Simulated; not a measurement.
Ionisation ladder of nobelium, from No XXIII to No XLIV. Each ion is in the ground configuration listed by NIST, and IE = E(next ion) - E(this ion). Method: Dirac Kohn-Sham, BLYP, spin-unpolarised, spherical densities, finite nucleus; open shells fill j = l - 1/2 first; Fermi nuclear charge, rms radius 5.9 fm (estimated from 0.836 A^(1/3) + 0.57 fm); computed with a radial shooting solver on a logarithmic mesh with Libxc functionals.

No XXIII: configuration [Hg]; E (hartree) -36596.3562; IE, Delta-SCF (eV) 502.38; -e(HOMO) (eV) 490.65; HOMO 6s1/2; <r> HOMO (bohr) 0.969; IE, NIST (eV) 496; kind theory; error (eV) +6.4
No XXIV: configuration [Xe] 4f14 5d10 6s1; E (hartree) -36577.8939; IE, Delta-SCF (eV) 526.07; -e(HOMO) (eV) 514.16; HOMO 6s1/2; <r> HOMO (bohr) 0.962; IE, NIST (eV) 520; kind theory; error (eV) +6.1
No XXV: configuration [Xe] 4f14 5d10; E (hartree) -36558.5610; IE, Delta-SCF (eV) 701.51; -e(HOMO) (eV) 684.55; HOMO 5d5/2; <r> HOMO (bohr) 0.662; IE, NIST (eV) 701; kind theory; error (eV) +0.5
No XXVI: configuration [Xe] 4f14 5d9; E (hartree) -36532.7811; IE, Delta-SCF (eV) 735.69; -e(HOMO) (eV) 718.54; HOMO 5d5/2; <r> HOMO (bohr) 0.657; IE, NIST (eV) 734; kind theory; error (eV) +1.7
No XXVII: configuration [Xe] 4f14 5d8; E (hartree) -36505.7448; IE, Delta-SCF (eV) 770.26; -e(HOMO) (eV) 752.91; HOMO 5d5/2; <r> HOMO (bohr) 0.651; IE, NIST (eV) 768; kind theory; error (eV) +2.3
No XXVIII: configuration [Xe] 4f14 5d7; E (hartree) -36477.4382; IE, Delta-SCF (eV) 805.21; -e(HOMO) (eV) 787.67; HOMO 5d5/2; <r> HOMO (bohr) 0.646; IE, NIST (eV) 805; kind theory; error (eV) +0.2
No XXIX: configuration [Xe] 4f14 5d6; E (hartree) -36447.8474; IE, Delta-SCF (eV) 840.52; -e(HOMO) (eV) 822.80; HOMO 5d5/2; <r> HOMO (bohr) 0.641; IE, NIST (eV) 840; kind theory; error (eV) +0.5
No XXX: configuration [Xe] 4f14 5d5; E (hartree) -36416.9590; IE, Delta-SCF (eV) 876.19; -e(HOMO) (eV) 858.29; HOMO 5d5/2; <r> HOMO (bohr) 0.636; IE, NIST (eV) 875; kind theory; error (eV) +1.2
No XXXI: configuration [Xe] 4f14 5d4; E (hartree) -36384.7598; IE, Delta-SCF (eV) 935.22; -e(HOMO) (eV) 916.70; HOMO 5d3/2; <r> HOMO (bohr) 0.615; IE, NIST (eV) 934; kind theory; error (eV) +1.2
No XXXII: configuration [Xe] 4f14 5d3; E (hartree) -36350.3912; IE, Delta-SCF (eV) 972.48; -e(HOMO) (eV) 953.79; HOMO 5d3/2; <r> HOMO (bohr) 0.611; IE, NIST (eV) 969; kind theory; error (eV) +3.5
No XXXIII: configuration [Xe] 4f14 5d2; E (hartree) -36314.6532; IE, Delta-SCF (eV) 1010.1; -e(HOMO) (eV) 991.23; HOMO 5d3/2; <r> HOMO (bohr) 0.606; IE, NIST (eV) 1010; kind theory; error (eV) +0.1
No XXXIV: configuration [Xe] 4f14 5d1; E (hartree) -36277.5333; IE, Delta-SCF (eV) 1048.0; -e(HOMO) (eV) 1029.0; HOMO 5d3/2; <r> HOMO (bohr) 0.602; IE, NIST (eV) 1045; kind theory; error (eV) +3.0
No XXXV: configuration [Xe] 4f14; E (hartree) -36239.0194; IE, Delta-SCF (eV) 1220.7; -e(HOMO) (eV) 1201.0; HOMO 5p3/2; <r> HOMO (bohr) 0.580; IE, NIST (eV) 1220; kind theory; error (eV) +0.7
No XXXVI: configuration [Kr] 4d10 4f14 5s2 5p5; E (hartree) -36194.1584; IE, Delta-SCF (eV) 1260.3; -e(HOMO) (eV) 1240.5; HOMO 5p3/2; <r> HOMO (bohr) 0.577; IE, NIST (eV) 1260; kind theory; error (eV) +0.3
No XXXVII: configuration [Kr] 4d10 4f14 5s2 5p4; E (hartree) -36147.8418; IE, Delta-SCF (eV) 1300.2; -e(HOMO) (eV) 1280.2; HOMO 5p3/2; <r> HOMO (bohr) 0.573; IE, NIST (eV) 1300; kind theory; error (eV) +0.2
No XXXVIII: configuration [Kr] 4d10 4f14 5s2 5p3; E (hartree) -36100.0615; IE, Delta-SCF (eV) 1340.2; -e(HOMO) (eV) 1320.2; HOMO 5p3/2; <r> HOMO (bohr) 0.570; IE, NIST (eV) 1350; kind theory; error (eV) -9.8
No XXXIX: configuration [Kr] 4d10 4f14 5s2 5p2; E (hartree) -36050.8100; IE, Delta-SCF (eV) 1528.2; -e(HOMO) (eV) 1505.9; HOMO 5p1/2; <r> HOMO (bohr) 0.512; IE, NIST (eV) 1500; kind theory; error (eV) +28.2
No XL: configuration [Kr] 4d10 4f14 5s2 5p1; E (hartree) -35994.6505; IE, Delta-SCF (eV) 1573.0; -e(HOMO) (eV) 1550.5; HOMO 5p1/2; <r> HOMO (bohr) 0.510; IE, NIST (eV) 1550; kind theory; error (eV) +23.0
No XLI: configuration [Kr] 4d10 4f14 5s2; E (hartree) -35936.8451; IE, Delta-SCF (eV) 1706.4; -e(HOMO) (eV) 1683.6; HOMO 5s1/2; <r> HOMO (bohr) 0.501; IE, NIST (eV) 1680; kind theory; error (eV) +26.4
No XLII: configuration [Kr] 4d10 4f14 5s1; E (hartree) -35874.1369; IE, Delta-SCF (eV) 1752.2; -e(HOMO) (eV) 1729.2; HOMO 5s1/2; <r> HOMO (bohr) 0.499; IE, NIST (eV) 1730; kind theory; error (eV) +22.2
No XLIII: configuration [Kr] 4d10 4f14; E (hartree) -35809.7465; IE, Delta-SCF (eV) 2078.6; -e(HOMO) (eV) 2040.0; HOMO 4f7/2; <r> HOMO (bohr) 0.283; IE, NIST (eV) 1920; kind theory; error (eV) +158.6
No XLIV: configuration [Kr] 4d10 4f13; E (hartree) -35733.3594; IE, Delta-SCF (eV) 2156.5; -e(HOMO) (eV) 2117.4; HOMO 4f7/2; <r> HOMO (bohr) 0.281; IE, NIST (eV) 2010; kind theory; error (eV) +146.5

Reference values: NIST Atomic Spectra Database (exp. = measured, semi-emp. = semi-empirical, theory = theoretical value adopted there). The ionisation energy per charge of the ion left behind rises most, in proportion, at No XXV ([Xe] 4f14 5d10), from 21.920 to 28.060 eV. Spin polarisation and multiplet splitting are left out, so open shells lie too high by an amount that depends on their filling.

Beside tabulated values, note that spin-unpolarised runs miss the spin-polarisation part of the exchange energy of open shells.

Run times: 23 timed runs behind this needed 0.11 to 0.17 s of wall time each (median 0.15 s), on one thread (processor not recorded).
